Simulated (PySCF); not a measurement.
Compound: C3H7ClSi.
SMILES: `C=C[SiH2]CCl`

Torsions of this conformer, `[CH2:1]=[CH:2][SiH2:3][CH2:4][Cl:5]`: C1–C2–Si3–C4 -126°, C2–Si3–C4–Cl5 -60°.

The closed-shell ground state was solved at several levels (PySCF, density fitting, gas phase, non-relativistic). The structure is a single PBE0-D3(BJ)/def2-SVP conformer in the gas phase; no vibrational or solvent corrections.

```json
{"level": "KT3/pcSseg-2", "basis functions": "292", "total energy (Eh)": "-875.6174", "HOMO (eV)": "-6.75", "LUMO (eV)": "-1.64", "gap (eV)": "5.11", "dipole (D)": "1.67"}
{"level": "mPW1PW91/pcSseg-2", "basis functions": "292", "total energy (Eh)": "-868.2882", "HOMO (eV)": "-7.93", "LUMO (eV)": "-0.72", "gap (eV)": "7.21", "dipole (D)": "1.76"}
{"level": "B3LYP/pcSseg-2", "basis functions": "292", "total energy (Eh)": "-868.3320", "HOMO (eV)": "-7.68", "LUMO (eV)": "-0.93", "gap (eV)": "6.75", "dipole (D)": "1.74"}
{"level": "CAM-B3LYP/pcSseg-2", "basis functions": "292", "total energy (Eh)": "-868.2365", "HOMO (eV)": "-9.25", "LUMO (eV)": "0.40", "gap (eV)": "9.65", "dipole (D)": "1.80"}
{"level": "PBE0/IGLO-III", "basis functions": "263", "total energy (Eh)": "-867.8440", "HOMO (eV)": "-7.84", "LUMO (eV)": "-0.67", "gap (eV)": "7.17", "dipole (D)": "1.50"}
{"level": "PBE0/pcSseg-2", "basis functions": "292", "total energy (Eh)": "-867.8603", "HOMO (eV)": "-7.91", "LUMO (eV)": "-0.71", "gap (eV)": "7.20", "dipole (D)": "1.75"}
{"level": "BP86/pcSseg-2", "basis functions": "292", "total energy (Eh)": "-868.3582", "HOMO (eV)": "-6.77", "LUMO (eV)": "-1.77", "gap (eV)": "5.00", "dipole (D)": "1.66"}
{"level": "PBE/pcSseg-2", "basis functions": "292", "total energy (Eh)": "-867.7816", "HOMO (eV)": "-6.67", "LUMO (eV)": "-1.70", "gap (eV)": "4.97", "dipole (D)": "1.63"}
{"level": "PBE0/pcSseg-0", "basis functions": "67", "total energy (Eh)": "-866.6422", "HOMO (eV)": "-7.97", "LUMO (eV)": "-0.44", "gap (eV)": "7.53", "dipole (D)": "2.14"}
{"level": "LDA/pcSseg-2", "basis functions": "292", "total energy (Eh)": "-864.5265", "HOMO (eV)": "-6.80", "LUMO (eV)": "-1.92", "gap (eV)": "4.88", "dipole (D)": "1.66"}
```

Estimate the row for PBE0/6-31G*, a basis of 92 functions; the other rows only guide the guess.

Total energy -867.7344 Eh, HOMO -7.72 eV, LUMO -0.26 eV, gap 7.46 eV, dipole 1.85 D.

Over all these levels, which gives the widest orbital gap and which the narrowest?

CAM-B3LYP/pcSseg-2 (range-separated hybrid) has the widest, 9.65 eV, and LDA/pcSseg-2 (LDA) the narrowest, 4.88 eV. The two share the basis. From the narrowest to the widest the HOMO moves by -2.45 eV and the LUMO by +2.32 eV.

How much does the basis alone move the frontier levels among the 4 PBE0 rows (the withheld one included)?

The HOMO by 0.25 eV and the LUMO by 0.45 eV. By rising basis size (HOMO, LUMO in eV): pcSseg-0 -7.97, -0.44; 6-31G* -7.72, -0.26; IGLO-III -7.84, -0.67; pcSseg-2 -7.91, -0.71.

In the pcSseg-2 basis, how does the gap go with the fixed share of exact exchange?

LDA (0 %) 4.88 eV; PBE (0 %) 4.97 eV; BP86 (0 %) 5.00 eV; KT3 (0 %) 5.11 eV; B3LYP (20 %) 6.75 eV; PBE0 (25 %) 7.20 eV; mPW1PW91 (25 %) 7.21 eV. Each rise in the share widens the gap here.

How far do the dipole and the HOMO energy spread over the levels?

The dipole runs from 1.50 to 2.14 D (mean 1.74 D) and the HOMO from -9.25 to -6.67 eV.

Timing: 11 timed runs behind this (inputs of 12 atoms) took 4.7 to 52 s of wall time each (median 36 s), on one thread of Arm Neoverse V2. Of these: PBE0/pcSseg-0 NMR shielding, 4.7 s; B3LYP/pcSseg-2 NMR shielding, 28 s; LDA/pcSseg-2 NMR shielding, 31 s; mPW1PW91/pcSseg-2 NMR shielding, 36 s; BP86/pcSseg-2 NMR shielding, 38 s; CAM-B3LYP/pcSseg-2 NMR shielding, 52 s. This isn't a like-for-like benchmark. The hosts were shared with other jobs.
